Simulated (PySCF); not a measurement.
One of the candidates below gave these computed data.

All candidates are C2H12SSi4.

* Dipole: 1.00 D [PBE0/pcSseg-1]
* Rotational structure: rotational constants A, B, C: 2.567, 0.344, 0.320 GHz [GFN2-xTB]
* 13C NMR: chemical shifts (computed TMS as zero) by class: 140.7 (1 C), 117.6 (1 C) ppm [GIAO PBE0/pcSseg-1]
* NMR, other nuclei: isotropic shieldings of nuclei other than C and H, by class: 412 (1 Si), 462 (1 Si), 478 (1 Si), 479 (1 Si), 604 (1 S) ppm [GIAO PBE0/pcSseg-1]
* 1H NMR: chemical shifts (computed TMS as zero) by class: 6.55 (1 H), 5.61 (1 H), 5.22 (1 H), 4.78 (2 H), 3.58 (3 H), 3.57 (2 H), 3.51 (2 H) ppm [GIAO PBE0/pcSseg-1]

Electronic properties: PySCF, gas phase, density fitting. Levels stand in brackets. One conformer (not necessarily the lowest) at the GFN2-xTB geometry, without solvent, vibrations or thermal averaging. NMR values are class means; diastereotopic atoms form classes of their own.

Question: Which candidate is it?
A. `S[SiH]1[SiH2]C[SiH2]C[SiH2]1`
B. `C[C@H]1[SiH2][Si@@H](S[SiH3])[SiH2]1`
C. `CS[Si]1(C)[SiH2][SiH2][SiH2]1`
D. `C=CS[SiH2][SiH2][SiH2][SiH3]`

Answer: D. It is `C=CS[SiH2][SiH2][SiH2][SiH3]`. Numbering: `[CH2:1]=[CH:2][S:3][SiH2:4][SiH2:5][SiH2:6][SiH3:7]`. Its formula, C2H12SSi4, gives 1 degree of unsaturation: 0 rings and 1 π bond in the structure found. 2 carbons fall into 2 classes; from least to most shielded: alkene CH carbon [C2] (140.7 ppm), terminal =CH2 carbon [C1] (117.6 ppm). Hydrogen classes from least to most shielded: 1 H on an alkene CH carbon, C2 (6.55 ppm), 1 H on a terminal =CH2 carbon, C1 (5.61 ppm), 1 H on a terminal =CH2 carbon, C1 (5.22 ppm), 2 H on an SiH2 silicon, Si4 (4.78 ppm), 3 H on an SiH3 silicon, Si7 (3.58 ppm), 2 H on an SiH2 silicon, Si6 (3.57 ppm), 2 H on an SiH2 silicon, Si5 (3.51 ppm). The other shieldings belong to: 412 ppm, SiH2 silicon [Si4]; 462 ppm, SiH3 silicon [Si7]; 478 ppm, SiH2 silicon [Si5]; 479 ppm, SiH2 silicon [Si6]; 604 ppm, sulfur bonded to C and Si [S3]. The optimised geometry has point group C1 and is an asymmetric top.

The others, at the same levels:
- `S[SiH]1[SiH2]C[SiH2]C[SiH2]1` fails: it has 1 carbon class against 2; its computed 13C shifts are -9.1 (2 C) ppm, 1H shifts are 4.82 (1 H), 4.62 (1 H), 4.54 (2 H), 4.21 (1 H), 4.13 (2 H), 0.01 (2 H), -0.39 (2 H), -0.57 (1 H) ppm and rotational constant A is 1.404 GHz (against 2.567 GHz).
- `CS[Si]1(C)[SiH2][SiH2][SiH2]1` fails: its computed 13C shifts are 15.4 (1 C), 1.0 (1 C) ppm, 1H shifts are 4.38 (2 H), 4.08 (2 H), 3.84 (1 H), 3.80 (1 H), 2.12 (3 H), 0.69 (3 H) ppm and rotational constant A is 1.256 GHz (against 2.567 GHz).
- `C[C@H]1[SiH2][Si@@H](S[SiH3])[SiH2]1` fails: its computed 13C shifts are 20.5 (1 C), 6.4 (1 C) ppm, 1H shifts are 5.80 (1 H), 4.79 (3 H), 4.71 (2 H), 4.59 (2 H), 1.41 (3 H), 1.39 (1 H) ppm and rotational constant A is 1.372 GHz (against 2.567 GHz).

Each candidate is one conformer, not necessarily the lowest. The conformers computed, where there is a choice (atom-mapped SMILES and torsion angles):
- `[CH2:1]=[CH:2][S:3][SiH2:4][SiH2:5][SiH2:6][SiH3:7]`: C1–C2–S3–Si4 -2°, C2–S3–Si4–Si5 -174°, S3–Si4–Si5–Si6 40°, Si4–Si5–Si6–Si7 143°
- `[CH3:1][S:2][Si:3]1([CH3:4])[SiH2:5][SiH2:6][SiH2:7]1`: C1–S2–Si3–C4 178°
- `[CH3:1][C@H:2]1[SiH2:3][Si@@H:4]([S:5][SiH3:6])[SiH2:7]1`: Si3–Si4–S5–Si6 45°

The conformers of `S[SiH]1[SiH2]C[SiH2]C[SiH2]1` aren't listed.

Timing: 4 timed runs behind this (PBE0/pcSseg-1 NMR shielding; inputs of 19 atoms) needed 44 to 81 s of wall time each, on one thread of Arm Neoverse N1 or Arm Neoverse V2. The hosts were shared, so the times are rough.
